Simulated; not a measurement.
Program: an electronic-structure code.

Input file:

```yaml
crystal:
  lattice:
    - [7.615113, 0.0, 0.0]
    - [0.0, 7.615113, 0.0]
    - [0.0, 0.0, 7.615113]
  atoms:
    - { symbol: C, position: [0.12318411, 1.06387862, 0.81205741] }
    - { symbol: Cl, position: [0.20541798, 0.9061803, 0.96854994] }
    - { symbol: H, position: [0.00182486, 1.02946592, 0.74669538] }
    - { symbol: H, position: [0.0921917, 1.17698075, 0.90116494] }
    - { symbol: H, position: [0.22136703, 1.11597642, 0.72553429] }
    - { symbol: C, position: [0.24159921, 0.25591751, 0.30182695] }
    - { symbol: Cl, position: [0.17530356, 0.40555229, 0.14481197] }
    - { symbol: H, position: [0.27119849, 0.13217235, 0.23042248] }
    - { symbol: H, position: [0.34977411, 0.32097827, 0.36504551] }
    - { symbol: H, position: [0.13531872, 0.23467908, 0.39798879] }
    - { symbol: C, position: [0.71243975, 0.55964762, 0.7745645] }
    - { symbol: Cl, position: [0.59503556, 0.4012144, 0.90256226] }
    - { symbol: H, position: [0.7206466, 0.69377654, 0.83155615] }
    - { symbol: H, position: [0.84978074, 0.50815402, 0.76686799] }
    - { symbol: H, position: [0.64008624, 0.56856395, 0.64439283] }
    - { symbol: C, position: [0.62912023, 0.12116677, 0.45165978] }
    - { symbol: C, position: [0.7408975, 0.29190618, 0.41049059] }
    - { symbol: H, position: [0.72587263, 0.02690683, 0.50378744] }
    - { symbol: H, position: [0.52564808, 0.15699443, 0.55735942] }
    - { symbol: H, position: [0.56164572, 0.0630326, 0.34252586] }
    - { symbol: H, position: [0.67507378, 0.41264799, 0.37672493] }
    - { symbol: H, position: [0.84067009, 0.31721331, 0.51875681] }
    - { symbol: H, position: [0.83636832, 0.28179036, 0.30063738] }
    - { symbol: C, position: [0.95030296, 0.77815741, 0.39161105] }
    - { symbol: C, position: [0.85116852, 0.74691232, 0.22262244] }
    - { symbol: H, position: [0.85056468, 0.76456972, 0.49586926] }
    - { symbol: H, position: [1.06161456, 0.68751765, 0.39903022] }
    - { symbol: H, position: [1.00639957, 0.91594445, 0.39055519] }
    - { symbol: H, position: [0.93100866, 0.73135713, 0.11187939] }
    - { symbol: H, position: [0.78962274, 0.6180117, 0.21204167] }
    - { symbol: H, position: [0.74162221, 0.83635576, 0.1898111] }
    - { symbol: C, position: [0.29306807, 0.62205459, 0.56837769] }
    - { symbol: C, position: [0.41881613, 0.73231691, 0.45897234] }
    - { symbol: H, position: [0.20551649, 0.69588756, 0.66055715] }
    - { symbol: H, position: [0.18837636, 0.56160684, 0.48347898] }
    - { symbol: H, position: [0.36963763, 0.52389864, 0.65027737] }
    - { symbol: H, position: [0.52840415, 0.679818, 0.39475479] }
    - { symbol: H, position: [0.35060828, 0.78449855, 0.33922421] }
    - { symbol: H, position: [0.47826946, 0.84187351, 0.53751238] }
basis:
  ecutwfc: 420.0
kpoints:
  mp_grid: { grid: [1, 1, 1] }
hamiltonian:
  xc: pbesol
scf:
  occupations: { method: fermi_dirac, width: 0.05 }
  lower_state_search: "off"
  max_iter: 77
md:
  timestep: 0.75
  n_steps: 25
  ensemble: nvt_langevin
  temperature: 400.0
  initial_velocities: maxwell_boltzmann
  seed: 44473
  temperature_schedule: [{ n_steps: 500, end_temperature: 100.0 }]
```

Launched with:

```bash
$ dft run input.yaml --threads 1 --pin off --max-ram 3072MiB --backend cpu --events-out ev --progress --plain --runs-dir out
```

**Question.** Does this input run?

**Answer.** The program refused the input.

```
Error: invalid value for `md.temperature_schedule`: takes 500 steps (the sum of its n_steps), more than the run's md.n_steps: 25 — raise that, or shorten the schedule
```

Timing: the PBEsol dynamics run behind this (39 atoms in its input) lasted 0.12 s of wall time on one thread of Arm Neoverse V1, with a peak memory of 0.094 GiB. The host was shared with other jobs. The program was a development build.
